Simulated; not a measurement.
H₅AsFInO₂ (SMILES [AsH3].[OH][In]([OH])[F]), singlet, at a GFN2-xTB geometry (such geometries of metal compounds can be far from the true shape) (core potentials on In); HF/def2-TZVPD run with an electronic-structure code.

The input:
Input:
```yaml
crystal:
  periodic: [false, false, false]
  atoms:
    - {symbol: In, position_ang: [-0.00593679, 0.50152686, 0.71054819]}
    - {symbol: F, position_ang: [1.49524792, 1.63871232, 1.27449918]}
    - {symbol: O, position_ang: [-0.26889494, -1.07252953, 1.80185567]}
    - {symbol: H, position_ang: [0.27370957, -1.05878136, 2.58907073]}
    - {symbol: O, position_ang: [-1.27047197, 1.37881009, -0.47439775]}
    - {symbol: H, position_ang: [-1.20723439, 2.33257185, -0.48677765]}
    - {symbol: As, position_ang: [0.03781984, -1.16127802, -1.58981227]}
    - {symbol: H, position_ang: [0.42347079, -2.51550466, -2.13844284]}
    - {symbol: H, position_ang: [-0.21365577, -0.63545810, -2.96954443]}
    - {symbol: H, position_ang: [-1.37573774, -1.57412423, -1.43751791]}
basis:
  gaussian:
    orbitals: def2-TZVPD
hamiltonian:
  xc: hf
```

Question: What does the program print? Leave out banner, timings and long lists.

Answer: 
```
Functional definition: HF
1983 factors; their error is unknown
mean field evaluation 1: about -72799.1401 eV, gradient 6.5e1 eV
mean field evaluation 2: about -72803.0612 eV, gradient 5.0e1 eV
mean field evaluation 4: about -72806.8283 eV, gradient 1.3e0 eV
mean field evaluation 8: about -72806.8325 eV, gradient 3.8e-2 eV
mean field -72808.03335292 eV, -2675.6458746622 hartree, gradient 3.5e-5 eV, S^2 0.000000; 0 other end points of the search recorded, 0 dependent functions left out
reference -72808.03335292 eV, -2675.6458746622 hartree; 42, 42 occupied and 233, 233 virtual orbitals, 1983 factors
Total energy: -72808.03335292 eV, -2675.6458746622 hartree
```
